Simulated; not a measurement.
Reactions of CH9NSi2, SMILES `N[SiH2]C[SiH3]`.

Program: an electronic-structure code. Geometries: PBE0-D4/def2-TZVP. ΔE: electronic, gas phase. CBS: MP2 limit from def2 TZ/QZ plus the TZ coupled-cluster correction, frozen cores. This one scheme is used for every species. DFT in def2-TZVPP. Open shells (•) are unrestricted, without spin–orbit coupling. Elements past krypton have def2 core potentials. For Ge, Hf, I, In, Sb, Se outer-core shells are correlated without core-valence functions, which leaves a few kJ/mol of doubt a bond. Scalar relativity is left out up to krypton. Each species was taken in one conformer, which may not be the lowest.

| reaction | ωB97X-V (kcal/mol) | PBE-D4 (kcal/mol) |
| --- | --- | --- |
| `N[SiH2]C[SiH3]` + H₂ → `N[SiH3]` + `C[SiH3]` | -3.6 | -2.2 |
| `N[SiH2]C[SiH3]` + `BC` → `CB[SiH2]N` + `C[SiH3]` | 6.5 | 4.2 |
| `N[SiH2]C[SiH3]` → `CN[SiH2][SiH3]` | 20.8 | 18.1 |
| `N[SiH2]C[SiH3]` + `[NH2][In]([Cl])[Cl]` → `N[SiH2]C[SiH2]Cl` + `[NH2][InH][Cl]` | 0.6 | 0.5 |
| `N[SiH2]C[SiH3]` + `[OH][Hf]([OH])([OH])[I]` → `[SiH3]C[SiH2]I` + `[NH2][Hf]([OH])([OH])[OH]` | 15.2 | 12.8 |
| `N[SiH2]C[SiH3]` → `[CH2][SiH3]`• + `N[SiH2]`• | 92.2 | 87.4 |
| `N[SiH2]C[SiH3]` + `OC(S)=[Se]` → `N[SiH2]C(O)=[Se]` + `[SiH3]CS` | 9.7 | 10.2 |
| `N[SiH2]C[SiH3]` + `[SH][GeH3]` → `N[SiH2][S][GeH3]` + `C[SiH3]` | -15.9 | -16.8 |
| `N[SiH2]C[SiH3]` → `CN([SiH3])[SiH3]` | 7.8 | 9.5 |
| `N[SiH2]C[SiH3]` + `[OH][SbH2]` → `[SiH3][O][SbH2]` + `C[SiH2]N` | -22.5 | -19.2 |

**Question.** Give the CCSD(T)/CBS values in the same order. (Best estimate.)

**Answer.** Computed: -2.5, 7.1, 22.5, 1.3, 14.2, 92.8, 8.6, -16.5, 8.5, -22.6 kcal/mol.

Largest T1 diagnostic: 0.017, for `OC(S)=[Se]`.

Wall times of runs on species here (2 to 13 atoms): PBE-D4/def2-TZVPP single point (24 runs), 0.1 to 10 s each; wB97X-V/def2-TZVPP single point (24 runs), 0.15 to 20 s each; PBE0-D4/def2-TZVP relaxation (24 runs), 0.15 s to 3.9 min each; PBE0-D4/def2-TZVP vibrational analysis (22 runs), 0.15 s to 6.4 min each. They ran on 2 to 4 threads of various AMD EPYC, Arm Neoverse and Intel Xeon processors (where recorded). Some hosts were shared, and the program was a development build.
